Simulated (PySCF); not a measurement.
# Removal energies of Mt⁹¹⁺ from EOM-IP-GCCSD

Reference: closed-shell Mt⁹¹⁺, [Ar]; one electron is removed. Calculated with PySCF 2.14, two-component X2C-1e with screened spin-orbit coupling, an uncontracted even-tempered set (16 s from 15 bohr⁻², ratio 2.6; 15 p from 20 bohr⁻², ratio 2.6; 5 d from 20 bohr⁻², ratio 2.8; 3 f from 290 bohr⁻², ratio 2.8); frozen [Ne]; the 56 highest virtual spinors dropped; of the others 54 kept and the rest restored at second order. No Breit or QED terms. Binding energies in eV.

```tsv
level	Koopmans	second order	EOM-CCSD
3s1/2	17490.6	17473.5	17448.5
3p1/2	17084.2	17082.5	17082.2
3p3/2	14542.9	14544.7	14545.0
```

One-hole weights below 0.9, a sign of mixing with satellites: 3s1/2 (0.66).

For comparison, the ionisation energy of Mt⁹¹⁺ is 14500 ± 300 eV (theoretical estimate listed by NIST; NIST Atomic Spectra Database, ionization energies).
